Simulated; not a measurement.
Consider the ligand exchange at the Si–O bond: `CCO[SiH2]C` + H₂Te → `C[SiH2][TeH]` + ethanol.

Computed with an electronic-structure code on PBE0-D4/def2-TZVP structures; ΔE is electronic, products minus reactants. CCSD(T)/CBS adds triple-zeta CCSD(T) − MP2 to the extrapolated MP2 energy (def2 sets, frozen cores). Functionals use def2-TZVPP. Elements past krypton have def2 core potentials. For Te outer-core shells are correlated without core-valence functions, which leaves a few kJ/mol of doubt a bond. Each species was taken in one conformer, which may not be the lowest.

(1) Is it downhill or uphill in electronic energy at CCSD(T)/CBS, and by how much? (Best estimate.)

(2) What do these levels give: r2SCAN-D4, PBE0-D4, PBE, SCS-MP2/def2-TZVPP, CCSD/def2-TZVPP, SCS-MP2/def2-QZVPP? (Estimate.)

Largest T1 diagnostic among the species: 0.010.

Answers

(1) The calculation gave: Uphill: ΔE = +28.9 kJ/mol.

(2) The calculation gave: r2SCAN-D4 30.8, PBE0-D4 20.7, PBE 17.7, SCS-MP2/def2-TZVPP 36.4, CCSD/def2-TZVPP 38.2, SCS-MP2/def2-QZVPP 32.9 kJ/mol.

In def2-TZVPP, CCSD(T) changes the Hartree–Fock value by −10.5 kJ/mol (the triples alone add −2.3 kJ/mol) and MP2 changes it by −16.4 kJ/mol.

Wall-clock times of runs on species here (3 to 15 atoms): PBE0-D4/def2-TZVPP single point (4 runs), 0.25 to 6.5 s each on 2 threads, plus one NVIDIA H100 GPU for one of the runs; PBE0-D4/def2-TZVP vibrational analysis (3 runs), 1.5 s to 2.1 min each on 2 threads. The processor was AMD EPYC 7R13 (where recorded). Some hosts and some GPUs were shared, and the program was a development build.
